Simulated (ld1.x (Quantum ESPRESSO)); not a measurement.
# PBEsol PAW dataset for neptunium, fully relativistic all-electron reference.

ld1.x (Quantum ESPRESSO) 7.5 input, shortened:

```
&input
   title='Np', zed=93., rel=2, dft='PBESOL', iswitch=3,
   config='[Rn] 5f4 6d1 7s2 7p0', rel_dist='average'
 /
 &inputp
   pseudotype=3, lpaw=.true., tm=.true., lloc=-1, rcloc=3.90,
   nlcc=.true., rcore=0.30,
   which_augfun='BESSEL', rmatch_augfun=0.35
 /
8
7S  1  0   2.00   0.00  2.95  3.70  0.0
7S  1  0   0.00   2.85  2.95  3.70  0.0
7P  2  1   0.00   0.00  2.90  3.95  0.0
7P  2  1   0.00   1.60  2.90  3.95  0.0
6D  3  2   1.00   0.00  3.30  4.10  0.0
6D  3  2   0.00   2.25  3.30  4.10  0.0
5F  4  3   4.00   0.00  0.35  0.40  0.0
5F  4  3   0.00   0.15  0.35  0.40  0.0
 &test
   configts(1)='5f4 6d1 7s2 7p0'
 /
```

Open shells are filled in proportion to 2j + 1 (rel_dist='average').

All-electron outer shells of the reference configuration (PBEsol, scalar-relativistic, ld1.x):

```tsv
shell	level (eV)	outermost node (bohr)	outermost maximum (bohr)
6s	-50.01	0.76	1.32
6p	-24.01	0.87	1.58
7s	-4.34	1.71	3.42
5f	-4.29	0.43	1.02
6d	-2.29	1.05	2.35
7p	-1.11	2.17	4.85
```

Task: Does this generation succeed?

Result: No. ld1.x (Quantum ESPRESSO) 7.5 stopped with "new_paw_hamiltonian: negative rho": the spherical valence density built from the smooth waves and the augmentation charge turned negative at some radius. The 5f radius of 0.40 bohr lies inside the outermost node of the all-electron wave at 0.43 bohr.

The calculation behind this lasted 0.84 s of wall time on one thread (processor not recorded).
